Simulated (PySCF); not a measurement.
Telling isomers of C₇H₉O₂P apart by NMR

PySCF 2.14.0 with density-fitted response routines calculation with geometry from PBE0-D3(BJ)/def2-SVP and GIAO PBE0/pcSseg-1 shieldings; one computed conformer, gas phase, non-relativistic, averaged over atoms made equivalent by symmetry, fast rotation or ring inversion.

Shifts are taken against calculated references (same method and geometry level): ¹H (31.27 ppm) and ¹³C (184.41 ppm) against TMS. Splittings of carbon signals by F and P are missing where no couplings were computed. Where no couplings were computed, multiplicities follow the n + 1 count of equivalent neighbours, and m marks all less simple cases (inequivalent or close neighbours, rings, F or P nearby). Shifts are as computed. Against solution values, carbons near 30 ppm lie about +2 ppm off and those near 130 ppm about +5 ppm. Of 1309 compounds with measured shifts, 239 miss one by over three times the rms of a fit or turn the order of signals round; such compounds aren't used in these exercises. OH and NH positions are gas-phase values without hydrogen bonding to other molecules.

(1) Tabulate the signals of `C[P@](=O)(O)c1ccccc1`, `C=CC1=C(C)[P@]1(=O)C(C)=O`, `C[C@@H]1C[P@@]1(=O)c1ccoc1` and their relative energies.

(2) What is the quickest way to tell C=CC1=C(C)[P@]1(=O)C(C)=O from C[C@@H]1C[P@@]1(=O)c1ccoc1?

(3) What is the quickest way to tell C[P@](=O)(O)c1ccccc1 from C[C@@H]1C[P@@]1(=O)c1ccoc1?

(4) What is the quickest way to tell C[P@](=O)(O)c1ccccc1 from C=CC1=C(C)[P@]1(=O)C(C)=O?

Results:

(1) 
```tsv
SMILES	carbon types	δC	δH	E rel. (kcal/mol)
C[P@](=O)(O)c1ccccc1	1×C 5×CH 1×CH3	140.0, 137.6, 137.5, 133.7, 18.3	7.98 (m, 2H), 7.58 (m, 1H), 7.55 (m, 2H), 2.42 (br s, 1H), 1.42 (m, 3H)	0.0
C=CC1=C(C)[P@]1(=O)C(C)=O	3×C 1×CH 1×CH2 2×CH3	221.5, 156.9, 153.5, 138.4, 129.5, 37.5, 14.1	6.67 (m, 1H), 6.00 (m, 1H), 5.90 (m, 1H), 2.85 (m, 3H), 2.20 (m, 3H)	85.1
C[C@@H]1C[P@@]1(=O)c1ccoc1	1×C 4×CH 1×CH2 1×CH3	158.0, 148.7, 120.4, 113.2, 20.4, 19.4, 13.9	7.94 (m, 1H), 7.47 (m, 1H), 6.05 (m, 1H), 1.54 (m, 3H), 1.35 (m, 1H), 1.33 (m, 1H), 1.22 (m, 1H)	64.8
```

Energies are electronic energies at PBE0/pcSseg-1 on these geometries, without zero-point or thermal terms, each for the one conformer computed, which needn't be the lowest.

(2) Both give the same number of carbon signals, but DEPT or the intensities differ. The first has a carbonyl carbon (C) at 221.5 ppm, the second a three-membered-ring carbon (CH) at 20.4 ppm. Their most deshielded carbons lie at 221.5 and 158.0 ppm. In the proton spectra the most deshielded non-exchanging signals are 6.67 (m, 1H) and 7.94 (m, 1H).

(3) Count the carbon signals: 5 against 7. The first has a substituted aromatic carbon (C) at 140.0 ppm, the second a three-membered-ring carbon (CH) at 20.4 ppm. Their most deshielded carbons lie at 140.0 and 158.0 ppm.

(4) Count the carbon signals: 5 against 7. The first has a substituted aromatic carbon (C) at 140.0 ppm, the second a carbonyl carbon (C) at 221.5 ppm. In the proton spectra the most deshielded non-exchanging signals are 7.98 (m, 2H) and 6.67 (m, 1H).

Time and hardware: 3 timed runs behind this (PBE0/pcSseg-1 NMR shielding; inputs of 19 atoms) needed 49 to 81 s of wall time each, on one thread of various Arm Neoverse processors. The hosts were shared with other jobs, which can slow a run.
